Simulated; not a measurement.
Consider the formal exchange of groups at a Ge–B bond: `C[BH][GeH2][SiH3]` + BH₃ → `[BH2][GeH2][SiH3]` + `BC`.

Computed with an electronic-structure code on PBE0-D4/def2-TZVP structures; ΔE is electronic, products minus reactants. CBS: MP2 limit from def2 TZ/QZ plus the TZ coupled-cluster correction, frozen cores. This one scheme is used for every species. For Ge outer-core shells are correlated without core-valence functions, which leaves a few kJ/mol of doubt a bond. Scalar relativity is left out up to krypton. One conformer a species, not always the lowest.

```
            species  SCS-MP2/def2-TZVPP energy (Eh)
`C[BH][GeH2][SiH3]`                     -2432.78612
                BH₃                       -26.52681
`[BH2][GeH2][SiH3]`                     -2393.54402
               `BC`                       -65.76813
```

Q: Work out ΔE.

A: ΔE = (-2393.54402) + (-65.76813) − (-2432.78612) − (-26.52681) = 0.00078 Eh = +0.5 kcal/mol. CCSD(T)/CBS gives +0.2 kcal/mol.

Largest T1 diagnostic among the species: 0.013.

The D4 term adds +1.0 kcal/mol with B3LYP and +0.6 kcal/mol with PBE0; it sums over pairs of atoms, weighted by their polarisabilities, and B3LYP, whose exchange is more repulsive, gets the larger term. In def2-TZVPP, CCSD(T) changes the Hartree–Fock value by +0.9 kcal/mol (the triples alone add +0.2 kcal/mol) and MP2 changes it by +1.3 kcal/mol.

B3LYP here is the variant with VWN-RPA as its local correlation; programs differ in this.

Wall-clock times of runs on species here (4 to 13 atoms): PBE0-D4/def2-TZVPP single point (4 runs), 0.45 to 4.5 s each; CCSD(T)/def2-TZVPP single point (4 runs), 0.85 s to 4.5 min each. They ran on 2 to 4 threads of Arm Neoverse V1 or Intel Xeon Platinum 8259CL (where recorded). Some hosts were shared with other jobs. The program was a development build.
